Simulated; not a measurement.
Trend from Rf3+ to Hs3+: ionisation energy by Delta-SCF between NIST ground configurations, and size. Method: Dirac Kohn-Sham, BLYP, spin-unpolarised, spherical densities, finite nucleus; open shells fill j = l - 1/2 first; Fermi nuclear charge, rms radius of each element as measured or else 0.836 A^(1/3) + 0.57 fm; computed with a radial shooting solver on a logarithmic mesh with Libxc functionals.

species      configuration  configuration of the ion  IE (eV)  NIST (eV)       kind   -e(HOMO) (eV)  outermost  <r> outermost (bohr)
Rf3+         [Rn] 5f14 7s1                 [Rn] 5f14   32.179      31.87     theory  28.082 (7s1/2)      7s1/2                  2.71
Db3+         [Rn] 5f14 6d2             [Rn] 5f14 6d1   33.442         33     theory  28.003 (6d3/2)      6d3/2                  2.03
Sg3+         [Rn] 5f14 6d3             [Rn] 5f14 6d2   35.320       35.5  semi-emp.  29.732 (6d3/2)      6d3/2                  1.94
Bh3+         [Rn] 5f14 6d4             [Rn] 5f14 6d3   37.181       37.3  semi-emp.  31.440 (6d3/2)      6d3/2                  1.87
Hs3+     [Rn] 5f14 6d4 7s1             [Rn] 5f14 6d4   37.591       37.7  semi-emp.  33.014 (7s1/2)      7s1/2                  2.40

Reference values: NIST Atomic Spectra Database (exp. = measured, semi-emp. = semi-empirical, theory = theoretical value adopted there). Spin polarisation and multiplet splitting are left out, so open shells lie too high by an amount that depends on their filling.

Beside tabulated values, note that spin-unpolarised runs miss the spin-polarisation part of the exchange energy of open shells.

Cost: 10 timed runs behind this took 0.25 to 0.28 s of wall time each (median 0.27 s), on one thread (processor not recorded).
